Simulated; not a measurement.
Program: an electronic-structure code.

input.yaml

```yaml
crystal:
  periodic: [false, false, false]
  atoms:
    - { symbol: Ge, position_ang: [0.208851, -0.044823, 0.129816] }
    - { symbol: H, position_ang: [0.099496, 0.050957, 1.664383] }
    - { symbol: H, position_ang: [1.661474, 0.092971, -0.326635] }
    - { symbol: O, position_ang: [-0.621444, 1.333282, -0.646113] }
    - { symbol: H, position_ang: [-1.568239, 1.338836, -0.455898] }
    - { symbol: H, position_ang: [-0.399437, -1.378124, -0.347853] }
basis:
  gaussian: { orbitals: def2-SVP }
hamiltonian:
  xc: r2scan
  dispersion: d4
neb:
  order_check: false
  images: 4
  f_tol: 0.03
  max_iterations: 8
  climbing: false
  final_atoms:
    - { symbol: Ge, position_ang: [0.10488812, -0.15672534, -1.08151506] }
    - { symbol: H, position_ang: [1.01112497, -0.14875166, 1.42640225] }
    - { symbol: H, position_ang: [1.57317252, 0.1812134, 1.0284256] }
    - { symbol: O, position_ang: [-0.88416904, 1.33298705, -0.93740125] }
    - { symbol: H, position_ang: [-1.64158341, 1.24606172, -0.34245821] }
    - { symbol: H, position_ang: [-0.78273216, -1.06168617, -0.07575333] }
  initial_path:
    images:
      - { positions_ang: [[0.208851, -0.044823, 0.129816], [0.099496, 0.050957, 1.664383], [1.661474, 0.092971, -0.326635], [-0.621444, 1.333282, -0.646113], [-1.568239, 1.338836, -0.455898], [-0.399437, -1.378124, -0.347853]] }
      - { positions_ang: [[0.1251932, -0.02694636, 0.07791859], [0.49325559, 0.03157821, 1.54810187], [1.66186849, 0.0555662, 0.02236158], [-0.70712487, 1.37736215, -0.62313514], [-1.65893438, 1.28862139, -0.59550644], [-0.53355703, -1.3330826, -0.41204046]] }
      - { positions_ang: [[0.0415354, -0.00906972, 0.02602117], [0.88701518, 0.01219942, 1.43182073], [1.66226297, 0.01816141, 0.37135817], [-0.79280573, 1.4214423, -0.60015727], [-1.74962977, 1.23840678, -0.73511489], [-0.66767706, -1.28804119, -0.47622792]] }
      - { positions_ang: [[0.02074282, -0.03145019, -0.21624504], [1.06934097, -0.02774231, 1.38422458], [1.64460268, 0.03580989, 0.64237029], [-0.84535074, 1.42138331, -0.65841492], [-1.76429865, 1.21985193, -0.71242693], [-0.74433609, -1.22475363, -0.42180798]] }
      - { positions_ang: [[0.06281547, -0.09408776, -0.64888005], [1.04023297, -0.08824699, 1.40531341], [1.6088876, 0.10851165, 0.83539795], [-0.86475989, 1.37718518, -0.79790809], [-1.70294103, 1.23295682, -0.52744257], [-0.76353413, -1.1432199, -0.24878065]] }
      - { positions_ang: [[0.10488812, -0.15672534, -1.08151506], [1.01112497, -0.14875166, 1.42640225], [1.57317252, 0.1812134, 1.0284256], [-0.88416904, 1.33298705, -0.93740125], [-1.64158341, 1.24606172, -0.34245821], [-0.78273216, -1.06168617, -0.07575333]] }
  n_images: 5
```

Command:

```bash
$ dft run input.yaml --threads 1 --pin off --max-ram 2048MiB --backend cpu --events-out ev --progress --plain --runs-dir out
```

What happens when this is run?

The input was rejected before any iteration.

```
Error: YAML parse error: error: line 36 column 3: unknown field `n_images`, expected one of images, spring, climbing, order_check, relax_end_points, f_tol, exx_force_gate, max_iterations, max_displacement, density_extrapolation, optimiser, initial_path, freeze_fraction, magnetization_jump, magnetization_bend, levels_near_fermi, parallel_images, constraints, final_atoms
  --> <input>:36:3
   |
34 |       - { positions_ang: [[0.06281547, -0.09408776, -0.64888005], […
35 |       - { positions_ang: [[0.10488812, -0.15672534, -1.08151506], […
36 |   n_images: 5
   |   ^ unknown field `n_images`, expected one of images, spring, climbing, order_check, relax_end_points, f_tol, exx_force_gate, max_iterations, max_displacement, density_extrapolation, optimiser, initial_path, freeze_fraction, magnetization_jump, magnetization_bend, levels_near_fermi, parallel_images, constraints, final_atoms
```

Run time: the r2SCAN-D4/def2-SVP path search behind this (6 atoms in its input) lasted 0.02 s of wall time on one thread of Arm Neoverse V2. The host was shared, so the time is rough. The program was a development build.
